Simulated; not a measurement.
Reaction (substitution at a C–N bond): `OCNBF` + `PS` → `OCSP` + `NBF`

Calculated with an electronic-structure code (gas phase, PBE0-D4/def2-TZVP geometries, no zero-point term in ΔE). CCSD(T)/CBS adds triple-zeta CCSD(T) − MP2 to the extrapolated MP2 energy (def2 sets, frozen cores). This one scheme is used for every species. DFT in def2-TZVPP. One conformer a species, not always the lowest.

CCSD(T)/CBS gives -13.6 kJ/mol.

Another level gave -5.5 kJ/mol. Which?
A. CCSD/def2-TZVPP
B. PBE0/def2-TZVPP
C. HF/def2-TZVPP
D. PBE/def2-TZVPP

A. CCSD/def2-TZVPP -5.5, PBE0 -12.0, HF/def2-TZVPP 2.6, PBE -16.5 kJ/mol.

Largest T1 diagnostic among the species: 0.013.

The D4 term adds −5.0 kJ/mol with B3LYP and −2.6 kJ/mol with PBE0; it sums over pairs of atoms, weighted by their polarisabilities, and B3LYP, whose exchange is more repulsive, gets the larger term. In def2-TZVPP, CCSD(T) changes the Hartree–Fock value by −11.9 kJ/mol (the triples alone add −3.8 kJ/mol) and MP2 changes it by −16.5 kJ/mol. From PBE to PBE0 (25 % exact exchange), in def2-TZVPP and without D4, ΔE moves by +4.5 kJ/mol.

B3LYP here is the variant with VWN-RPA as its local correlation; programs differ in this.

CCSD(T)/CBS has its own doubt, a few kJ/mol and more with outer-core shells, so smaller differences from it don't rank the levels.

Wall times of runs on species here (5 to 10 atoms): PBE0-D4/def2-TZVPP single point (4 runs), 0.45 to 7 s each; CCSD(T)/def2-TZVPP single point (4 runs), 3.1 s to 1.9 min each. They ran on 2 to 4 threads of various Arm Neoverse and Intel Xeon processors (where recorded). Some hosts were shared with other jobs. The program was a development build.
